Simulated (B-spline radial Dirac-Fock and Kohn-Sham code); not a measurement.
Level of theory: Dirac-Fock orbitals of the configuration average with a finite nucleus; a B-spline atomic structure program.

Question: This computed X-ray form factor belongs to an atom or ion in its tabulated ground configuration. Which?

```tsv
sin θ/λ (Å⁻¹)	f₀
0.1	14.794
0.15	14.544
0.35	12.817
0.45	11.724
1	7.116
1.1	6.645
1.4	5.519
4	1.304
5	1.072
```

Answer: Ni¹³⁺, with 15 electrons in [Ne] 3s2 3p3. f₀ tends to the number of electrons as s goes to zero, which the first rows give only roughly, and the rate of fall reflects the nuclear charge, 28.

Question: This computed X-ray form factor belongs to an atom or ion in its tabulated ground configuration. Which?

```tsv
sin θ/λ (Å⁻¹)	f₀
0.1	57.765
0.2	57.069
0.4	54.403
0.6	50.350
0.7	47.954
2.5	16.041
3	13.719
3.5	11.960
4	10.341
```

Answer: Md⁴³⁺, with 58 electrons in [Kr] 4d10 4f12. f₀ tends to the number of electrons as s goes to zero, which the first rows give only roughly, and the rate of fall reflects the nuclear charge, 101.
